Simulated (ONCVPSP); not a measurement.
Logarithmic derivatives: terbium, ONCV

terbium (Tb), optimised norm-conserving Vanderbilt (ONCV), made with ONCVPSP 4.0.1 (BLYP, non-relativistic). Core [Kr], reference 4d10 4f9 5s2 5p6 (charge +2). Waves: 5s: rc 1.95 bohr, ncon 4, nbas 7, qcut 6.1 1/bohr, 2 projectors, debl 0.8 Ha; 5p: rc 2.15 bohr, ncon 4, nbas 7, qcut 5.1 1/bohr, 2 projectors, debl 0.3 Ha; 4d: rc 0.75 bohr, ncon 4, nbas 9, qcut 21.3 1/bohr, 3 projectors, debl 1.3 Ha; 4f: rc 1.25 bohr, ncon 4, nbas 8, qcut 11.7 1/bohr, 3 projectors, debl 2.7 Ha. Local part: polynomial inside 0.65 bohr (lpopt 5, dvloc0 0 Ha). Core correction: polynomial model core, fcfact 0.7.

In the s channel the program set the typed energies aside and used -1.994, 0.250 Ha. In the p channel the program set the typed energies aside and used -1.363, 0.250 Ha. In the d channel the program set the typed energies aside and used -5.954, 0.250, 1.550 Ha.

The phase is arctan(r·R′/R) of the radial function R(r), unwrapped; energies in Ha, scanned from -7 to 5 Ha. A pole is an energy at which the radial function vanishes at the test radius. The pseudo phase is shifted by a multiple of π to meet the all-electron one at the reference energy, and phase errors are pseudo minus all-electron; the curves can meet again beyond the range given. Levels narrower than the energy grid can be missing from the lists of poles.

```json
{"channel": "s", "radius (bohr)": "1.98", "reference energy (Ha)": "-1.99", "poles, all-electron": "-1.38", "poles, pseudo": "-1.38, 3.09", "unbroken range about the reference energy with phases within 0.05 rad": "below 2.9", "phase error 1 Ha above the reference energy (rad)": "-0.000"}
{"channel": "p", "radius (bohr)": "2.18", "reference energy (Ha)": "-1.36", "poles, all-electron": "-0.83, 4.73", "poles, pseudo": "-0.83, 4.46", "unbroken range about the reference energy with phases within 0.05 rad": "the whole range", "phase error 1 Ha above the reference energy (rad)": "-0.000"}
{"channel": "d", "radius (bohr)": "0.76", "reference energy (Ha)": "-5.95", "poles, all-electron": "0.11", "poles, pseudo": "0.11", "unbroken range about the reference energy with phases within 0.05 rad": "the whole range", "phase error 1 Ha above the reference energy (rad)": "+0.000"}
{"channel": "f", "radius (bohr)": "1.27", "reference energy (Ha)": "-0.73", "poles, all-electron": "-0.01", "poles, pseudo": "-0.01", "unbroken range about the reference energy with phases within 0.05 rad": "the whole range", "phase error 1 Ha above the reference energy (rad)": "+0.000"}
```

Note: ghosts flagged at negative energy: s at -930.0 eV, p at -324.5 eV; GHOST(+) flagged for s at 87.2 eV. A true bound ghost makes a file unfit for plane-wave use.

Phases in the s channel:

```
E (Ha)  all-electron  pseudo
 -6.96         1.384   1.384
 -6.64         1.376   1.376
 -6.32         1.367   1.367
 -6.00         1.357   1.357
 -5.68         1.346   1.346
 -5.36         1.332   1.332
 -5.04         1.316   1.316
 -4.72         1.295   1.295
 -4.40         1.269   1.269
 -4.08         1.234   1.234
 -3.76         1.184   1.183
 -3.44         1.104   1.104
 -3.12         0.957   0.957
 -2.80         0.610   0.609
 -2.48        -0.302  -0.302
 -2.16        -1.097  -1.097
 -1.84        -1.391  -1.391
 -1.52        -1.529  -1.529
 -1.20        -1.614  -1.614
 -0.88        -1.680  -1.680
 -0.56        -1.740  -1.741
 -0.24        -1.805  -1.805
  0.08        -1.883  -1.883
  0.40        -1.992  -1.992
  0.72        -2.169  -2.169
  1.04        -2.497  -2.499
  1.36        -3.098  -3.107
  1.68        -3.743  -3.757
  2.00        -4.112  -4.128
  2.32        -4.303  -4.322
  2.64        -4.415  -4.441
  2.96        -4.487  -4.554
  3.28        -4.538  -7.565
  3.60        -4.576  -7.686
  3.92        -4.607  -7.729
  4.24        -4.632  -7.758
  4.56        -4.653  -7.782
  4.88        -4.671  -7.802
```

Timing: the ONCVPSP run behind this took 7.7 s (wall time) on one thread (processor not recorded).
